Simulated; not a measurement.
`C[SiH2]N` + `OCO` → `C[SiH2]OCO` + NH₃  (ligand exchange at the Si–N bond)

Computed with an electronic-structure code on PBE0-D4/def2-TZVP structures; ΔE is electronic, products minus reactants. CCSD(T)/CBS adds triple-zeta CCSD(T) − MP2 to the extrapolated MP2 energy (def2 sets, frozen cores). This one scheme is used for every species. Functionals use def2-TZVPP. B3LYP here is the variant with VWN-RPA as its local correlation; programs differ in this. One conformer a species, not always the lowest.

Problem. Is it downhill or uphill in electronic energy at CCSD(T)/CBS, and by how much? (Estimate.)

Solution. Computed: Downhill: ΔE = -45.5 kJ/mol.

Problem. What do these levels give: r2SCAN-D4, B3LYP-D4, ωB97X-V, ωB97M-V, B2PLYP, PBE, r2SCAN, MP2/def2-TZVPP, MP2/def2-QZVPP, SCS-MP2/def2-QZVPP, HF/CBS(def2), MP2/CBS(def2)? (Best estimate.)

Solution. The program gave: r2SCAN-D4 -45.7, B3LYP-D4 -46.3, ωB97X-V -44.7, ωB97M-V -44.6, B2PLYP -44.7, PBE -37.9, r2SCAN -44.8, MP2/def2-TZVPP -46.4, MP2/def2-QZVPP -46.1, SCS-MP2/def2-QZVPP -46.3, HF/CBS(def2) -46.6, MP2/CBS(def2) -45.5 kJ/mol.

Largest T1 diagnostic among the species: 0.011.

The D4 term adds −4.1 kJ/mol with B3LYP and −2.4 kJ/mol with PBE0; it sums over pairs of atoms, weighted by their polarisabilities, and B3LYP, whose exchange is more repulsive, gets the larger term.

Wall-clock times of runs on species here (4 to 13 atoms): PBE0-D4/def2-TZVPP single point (4 runs), 0.46 to 2.6 s each on 2 to 4 threads; PBE0-D4/def2-TZVP vibrational analysis (2 runs), 7.5 to 96 s each on 2 threads. They ran on AMD EPYC 7R13 or Arm Neoverse V2 (where recorded). Some hosts were shared, so the times are rough. The program was a development build.
